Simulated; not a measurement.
The gradient vanishes at this geometry of CH5.

```xyz
6

C      0.0000     0.0000     0.0000
H      0.0000     0.0000     1.0852
H      1.3377     0.0000     0.0000
H      0.0000     0.9398    -0.5426
H     -1.3377     0.0000     0.0000
H      0.0000    -0.9398    -0.5426
```
Charge 0, spin multiplicity 2.

Q: A frequency calculation with frozen-core MP2/def2-TZVP, unrestricted follows. What does it show?

A: First-order saddle, 2228i cm⁻¹. Vibrational wavenumbers (cm⁻¹): 2228i, 892, 892, 1354, 1357, 1357 (the lowest ones). The lowest imaginary mode moves mainly H3, H5. Stepping along it and relaxing lowers the energy by 1.91 eV: it ends as separated CH4 + H (closest contact H4···H5 3.9 Å), SMILES C.[H], and the point group is then C3v (shallow minimum of a very loose contact (lowest mode 26 cm⁻¹)). At the final point <S²> of the reference = 0.75. At the end point: Which piece holds the spin is not read from the run. At the end point: Distances between the pieces and their soft modes are only loosely converged.
